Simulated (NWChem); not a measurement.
|  | SMILES | formula | geometry optimised at |
|---|---|---|---|
| A | [O]=[Mo](=[S])([Cl])[Cl] | MoSOCl2 | PBE0/def2-SVP |
| B | F[Si](F)(F)[SiH3] | Si2H3F3 | PBE0/def2-SVP |
| C | [SH][Pb][I] | PbHSI, singlet | PBE0/def2-SVP |
| D | OCC1CC1 | C4H8O | PBE-D3(BJ)/def2-SVP |

Problem. Rank by dipole moment, lowest first, as NWChem gives it at Hartree-Fock/def2-SVP; def2 core potentials past Kr. Flexible species stand in one conformer each, which need not be the lowest.

Solution. A (1.06 D), D (1.83 D), B (2.51 D), C (5.24 D)
